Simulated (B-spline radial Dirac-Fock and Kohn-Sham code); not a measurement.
# What relativity does to the binding energies of Pu⁷⁷⁺

System: plutonium as Pu⁷⁷⁺, [Ne] 3s2 3p5.

Both columns are ΔSCF binding energies of the configuration average from a radial finite-basis atomic code: non-relativistic Hartree-Fock with a point nucleus, and Dirac-Fock with a finite nucleus and the Coulomb interaction alone, averaged over the two j levels with weights 2j+1.

| shell | Hartree-Fock (eV) | Dirac-Fock (eV) | shift (eV) | shift (%) |
| --- | --- | --- | --- | --- |
| 1s | 112483.5 | 129652.2 | +17168.69 | +15.26 |
| 2s | 25064.2 | 30035.9 | +4971.71 | +19.84 |
| 3s | 10338.2 | 11873.3 | +1535.07 | +14.85 |
| 3p | 10114.6 | 10798.0 | +683.39 | +6.76 |

Relativity binds 1s, 2s, 3s, 3p more strongly, among those listed most of all 2s in relative terms.

Values without a named source are computed, but for edge energies of neutral atoms, which are taken from tables.
